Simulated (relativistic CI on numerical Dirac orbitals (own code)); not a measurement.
# Level scheme of Cm XIV

Calculated at this level of theory: Dirac-Coulomb-Breit CI, separate exchange-only KLI orbitals for each configuration, model QED (radiative potential, 1s self-energy scaled to tabulated hydrogen-like ionisation energies), unscaled Slater integrals (own radial code, finite nucleus).

Configurations in the expansion (outside the closed core [Xe] 4f14): 5d10 5f 6s2 6p2, 5d10 6s2 6p3, 5d10 5f2 6s2 6p, 5d10 5f 6s 6p3, 5d10 5f 6s2 6p 6d, 5d10 5f3 6s 6p, 5d10 6s 6p4, 5d10 5f2 6s 6p2, 5d10 5f2 6s2 6d, 5d10 6s2 6p2 6d, 5d10 5f 6s 6p2 6d, 5d10 5f 6s2 6p 6f, 5d10 5f2 6s2 7s, 5d10 6s2 6p2 5g, 5d10 5f2 6p3, 5d10 5f 6s2 6p 7s, 5d10 5f2 6s2 5g, 5d10 6s2 6p2 7s, 5d9 5f2 6s2 6p2, 5d10 5f 6s2 6p 6g, 5d10 5f 6s 6p2 6f, 5d10 5f 6s2 6p 7p, 5d10 5f3 6s2, 5d10 5f4 6s, 5d10 5f3 6p2, 5d10 5f4 6p, 5d10 5f3 6p 6d, 5d10 5f 6p4, 5d10 6p5, 5d10 6p4 6d, 5d10 6s 6p3 6d, 5d10 6s2 6p 6d2, 5d10 6s2 6d3, 5d10 6s 6p3 7s, 5d10 6p4 7s. Double excitations out of closed p, d and f shells are left out; levels of such configurations are missing from the list, as are those of other unlisted configurations, and high levels can miss mixing partners. Some configurations lack a partner that the ground configuration has and come out too high, among them 5d10 6s2 6p2 5g, 5d9 5f2 6s2 6p2.

```
No.    Configuration  Term     J   E (eV)   %  Landé g  Lifetime (s)
  1  5d10 5f 6s2 6p2   2F°   5/2   0.0000  36    0.848              
  2  5d10 5f 6s2 6p2   2F°   7/2   2.3669  31    1.145      1.13e-02
  3  5d10 5f2 6s2 6p   4I°   9/2   8.8448  58    0.818      2.09e-01
  4     5d10 6s2 6p3   2P°   3/2  10.1331  28    1.200      1.54e-02
  5  5d10 5f2 6s2 6p   4G°   5/2  10.5252  63    0.697      9.20e-03
  6  5d10 5f2 6s2 6p   4H°   7/2  10.5680  41    0.822      4.33e-03
  7  5d10 5f2 6s2 6p   4I°  11/2  11.2973  53    1.002      5.59e-03
  8  5d10 5f2 6s2 6p   2D°   3/2  11.3664  32    0.876      4.76e-03
  9  5d10 5f2 6s2 6p   4H°   9/2  11.4017  27    1.031      2.55e-02
 10  5d10 5f2 6s2 6p   4G°   7/2  11.6742  39    1.038      2.72e-03
 11  5d10 5f2 6s2 6p   4F°   5/2  12.0606  33    1.142      4.91e-03
 12  5d10 5f2 6s2 6p   4G°   9/2  12.4798  26    1.066      7.05e-03
 13  5d10 5f2 6s2 6p   4G°  11/2  13.0537  53    1.191      1.54e-02
 14  5d10 5f2 6s2 6p   2I°  13/2  13.1680  37    1.106      1.40e-02
 15  5d10 5f2 6s2 6p   2F°   7/2  13.1751  37    1.106      3.02e-03
 16  5d10 5f2 6s2 6p   2D°   3/2  13.9713  27    1.257      2.33e-03
 17  5d10 5f2 6s2 6p   4D°   1/2  14.0867  51    0.669      3.78e-03
 18  5d10 5f2 6s2 6p   4D°   7/2  14.1804  36    1.219      1.61e-03
 19  5d10 5f2 6s2 6p   2F°   5/2  14.4178  36    1.059      1.19e-03
 20  5d10 5f2 6s2 6p   4P°   1/2  14.4934  43    1.717              
 21  5d10 5f2 6s2 6p   2H°   9/2  14.5924  32    1.075      2.87e-03
 22  5d10 5f2 6s2 6p   4D°   3/2  15.3021  50    1.236      2.71e-03
 23  5d10 5f2 6s2 6p   2H°  11/2  15.4445  48    1.019      5.65e-03
 24  5d10 5f2 6s2 6p   2K°  13/2  15.4468  52    1.011      5.19e-03
 25  5d10 5f2 6s2 6p   2P°   3/2  16.3375  28    1.491      2.44e-03
 26  5d10 5f2 6s2 6p   2D°   5/2  16.4373  31    1.158      2.84e-03
 27  5d10 5f 6s2 6p2   4G°   5/2  18.3530  43    0.933      2.52e-05
 28  5d10 5f 6s2 6p2   4G°   7/2  18.7229  46    0.946      4.29e-05
 29  5d10 5f 6s2 6p2   4F°   3/2  19.3943  58    0.656      2.37e-05
 30  5d10 5f2 6s2 6p   2P°   1/2  19.9431  70    0.634      1.22e-03
 31  5d10 5f 6s2 6p2   4G°   9/2  20.1455  40    1.040      9.57e-05
 32  5d10 5f 6s2 6p2   4D°   7/2  20.1617  38    1.166      3.25e-05
 33  5d10 5f 6s2 6p2   2F°   5/2  20.4481  50    0.961      9.78e-05
 34     5d10 5f3 6s2   4I°   9/2  20.6708  75    0.797      2.99e-04
 35  5d10 5f 6s2 6p2   2D°   3/2  20.9850  40    0.862      1.24e-04
 36  5d10 5f 6s2 6p2   4F°   9/2  21.0781  45    1.210      2.98e-05
 37  5d10 5f 6s2 6p2   2D°   5/2  21.3657  41    1.239      3.98e-05
 38  5d10 5f 6s2 6p2   2G°   7/2  21.6686  37    1.090      3.16e-05
 39     5d10 5f3 6s2   4I°  11/2  21.7831  81    0.995      1.10e-03
 40  5d10 5f 6s2 6p2   2P°   1/2  21.7945  42    0.393      8.49e-05
 41  5d10 5f 6s2 6p2   2H°  11/2  22.2969  43    1.134      1.66e-04
 42  5d10 5f 6s2 6p2   2F°   7/2  22.4417  64    1.115      7.19e-05
 43  5d10 5f 6s2 6p2   2G°   9/2  22.7254  59    1.071      1.16e-04
 44     5d10 5f3 6s2   4I°  13/2  22.9135  92    1.096      4.21e-03
 45     5d10 5f3 6s2   4F°   3/2  23.3197  61    0.585      2.47e-04
```

Energies count from the lowest computed level; ° marks odd parity; lifetimes are radiative, by E1, M1, E2, M2, E3 decay to levels of this space only; some are left blank where a channel outside the calculation adds to the decay or the decay crosses a small, uncertain gap.

The mean weight of the leading LS term, summed over parents, in these 45 levels is 46 %, and that of the leading jj configuration (from the same eigenvectors) 80 %, so jj coupling describes them better and the LS labels are nominal.

At this charge transitions that keep the count of f electrons are usually good to a few per cent. Terms inside the open d or f shell come out 10 to 20 % too wide with unscaled integrals. Levels and lines within the n = 5 or 6 shells can be off by up to 10 % or somewhat more, and those that change n by about 2 %, since core polarisation is missing. Levels that differ in their count of f electrons can be misplaced by several ten thousand cm⁻¹, since the correlation energy of f electrons is missing or only estimated; rates across such gaps can be off by orders of magnitude.

LS names give the leading component of a level, which can be under half, so a name can repeat, a term be missing and a line seem to break the LS rules.

The run behind this needed 15 s of wall time on one thread of Arm Neoverse V1. The host was shared with other jobs, which can slow a run.
